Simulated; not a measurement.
Reactions of `CN[SiH](N)[SiH3]`.

Gas-phase electronic energies from the program, PBE0-D4/def2-TZVP geometries. CCSD(T)/CBS adds triple-zeta CCSD(T) − MP2 to the extrapolated MP2 energy (def2 sets, frozen cores). This one scheme is used for every species. DFT in def2-TZVPP. Triplets are unrestricted, without spin–orbit coupling. For Br, Ga outer-core shells are correlated without core-valence functions, which leaves a few kJ/mol of doubt a bond. Scalar relativity is left out up to krypton. Each species was taken in one conformer, which may not be the lowest.

```csv
reaction,PBE0-D4 (kJ/mol),ωB97M-V (kJ/mol),CCSD(T)/CBS(def2) (kJ/mol)
`CN[SiH](N)[SiH3]` → `[CH2]` (triplet) + `N[SiH](N)[SiH3]`,395,398,394
`CN[SiH](N)[SiH3]` + `[OH][Ga]([OH])[OH]` → `[OH][Ga]([OH])[O][SiH3]` + `CN[SiH2]N`,-87,-108,-106
`CN[SiH](N)[SiH3]` + H₂ → `CN[SiH2]N` + SiH₄,-18,-32,-27
`CN[SiH](N)[SiH3]` + HBr → `N[SiH]([SiH3])Br` + CH₃NH₂,-55,-52,-53
`CN[SiH](N)[SiH3]` → `CN[SiH2]N` + `[SiH2]`,250,221,229
`CN[SiH](N)[SiH3]` + `O[SiH3]` → `N[SiH]([SiH3])O[SiH3]` + CH₃NH₂,-60,-64,-64
`CN[SiH](N)[SiH3]` + NH₃ → `CN[SiH](N)N` + SiH₄,-65,-84,-78
`CN[SiH](N)[SiH3]` → `CN[SiH3]` + `N[SiH]`,184,157,167
```

Largest T1 diagnostic: 0.015, for `N[SiH]`.

Wall-clock times of runs on species here: PBE0-D4/def2-TZVP vibrational analysis (14 runs), 0.15 s to 2.8 min each. They ran on 2 to 4 threads of various AMD EPYC and Intel Xeon processors (where recorded). Some shared hosts; development build.
